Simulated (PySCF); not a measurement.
Species: InMe2(k2-BH4), C₂H₁₀BIn.
Bonds: In1–C2, In1–C6, In1–B10. Hydrogens: H13, H14 on In1; H3, H4, H5 on C2; H7, H8, H9 on C6; H11, H12, H13, H14 on B10.

Computed with PBE0-D3(BJ)/def2-SVP geometry optimisation, gas phase, def2 core potentials past Kr (PySCF 2.14.0).

**Question.** List the bond lengths and angles at this level.

**Answer.** 
```tsv
bond	length (Å)
In1–C2, In1–C6	2.146
In1–B10	2.434
In1–H13, In1–H14	2.016
C2–H3 and 5 like bonds	1.099
B10–H11, B10–H12	1.213
B10–H13, B10–H14	1.285
```

Bonds in one row agree within 0.01 Å and their mean is given. A selection of angles:
```tsv
angle	degrees
C2–In1–C6	138.5
C2–In1–B10	110.7
C2–In1–H13	107.5
B10–In1–H13	31.9
H13–In1–H14	63.7
In1–C2–H3	110.5
In1–C2–H4	109.2
H3–C2–H4	109.4
H3–C2–H5	108.4
In1–B10–H11	120.2
In1–B10–H13	55.8
H11–B10–H12	119.6
H11–B10–H13	106.3
H13–B10–H14	111.7
In1–H13–B10	92.3
```

B10 (boron bonded to In and 4 H) has τ5 = (β − α)/60° = 0.00 from the two widest angles, 120.2° and 120.2° (0 for a square pyramid, 1 for a trigonal bipyramid). In1 (indium bonded to B, 2 C and 2 H) has τ5 = (β − α)/60° = 0.46 from the two widest angles, 138.5° and 110.8° (0 for a square pyramid, 1 for a trigonal bipyramid). The 4 heavy atoms lie in one plane (0.002 Å rms).

Point group: near C2v, missed by 0.10 Å at most; the miss may be what the optimiser left on a soft mode (Cs holds within 0.08 Å). Not checked by PBE0-D3(BJ)/def2-SVP frequencies.

Run time: the PBE0-D3(BJ)/def2-SVP geometry optimisation behind this (14 atoms in its input) took 2.2 min on one thread of AMD EPYC, with a peak memory of 0.48 GiB. The host was shared, so the time is rough.
